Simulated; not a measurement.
Breaking the Al1–H2 bond in AlBrH2 (SMILES [AlH2][Br]) (multiplicity 1 held, fragments rigid). Energies count from the point at 1.569 Å.
Geometry at that point (charge 0, multiplicity 1):
```xyz
4

Al    -0.835    -1.299     0.206
H     -0.324    -2.329     1.274
H     -2.126    -1.479    -0.668
Br     0.380     0.591    -0.094
```

R- and RO- levels are restricted; in cc, def2 and unpolarised 6-31G sets they are followed outwards from rest. Active spaces are followed from a long bond inwards. Curves can end on different states.

Frozen-core correlation. Filled d and f shells under p-block atoms count as core.

Codes used: the program with Gaussian orbitals. Values without a source in brackets are computed.

R-PBE/def2-TZVPP gives 106.92 kcal/mol for the energy at R = 5.022 Å.

Task: Where do these levels fall relative to PBE: R-r2SCAN/def2-TZVPP, R-B3LYP/def2-TZVPP, R-wB97X-V/def2-TZVPP, R-MP2/def2-TZVPP, R-CCSD(T)/def2-TZVPP, SC-NEVPT2 on CASSCF(2,2)/def2-TZVPP, FIC-MRCISD+Q on CASSCF(2,2)/def2-TZVPP.

Result: R-r2SCAN/def2-TZVPP 9.33; R-B3LYP/def2-TZVPP 11.52; R-wB97X-V/def2-TZVPP 39.57; R-MP2/def2-TZVPP 10.98; R-CCSD(T)/def2-TZVPP -29.14; SC-NEVPT2 on CASSCF(2,2)/def2-TZVPP -24.45; FIC-MRCISD+Q on CASSCF(2,2)/def2-TZVPP -20.30 kcal/mol. 4 of 7 lie above PBE; the widest gap is to R-wB97X-V/def2-TZVPP. With the bond stretched this far, restricted CCSD(T) breaks down: its value, below both multireference levels, reflects a failure of the method and is not the bond's true energy.

Doubts at one or more of the structures used: a restricted determinant that unrestricted orbitals would lower (R-PBE/def2-TZVPP, R-r2SCAN/def2-TZVPP, R-B3LYP/def2-TZVPP, R-wB97X-V/def2-TZVPP, R-MP2/def2-TZVPP, R-CCSD(T)/def2-TZVPP); other coupled-cluster roots lie near (R-CCSD(T)/def2-TZVPP); T1 above 0.05 (R-CCSD(T)/def2-TZVPP).
